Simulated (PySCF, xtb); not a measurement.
C3H7O, SMILES CC(C)=[OH+], charge +1.

GFN2-xTB in xtb at its own geometry gives an orbital gap of 4.27 eV.

Coordinates come from a B3LYP-D3(BJ)/def2-SVP optimisation. The isomer is the one that the SMILES or the coordinates give; other isomers of the formula were not compared.

**Question.** What does PBE/def2-TZVP in PySCF give? (Estimate from the structure and the level; the computed values follow.)

**Answer.** gap 5.92 eV (levels -14.89 and -8.98 eV).
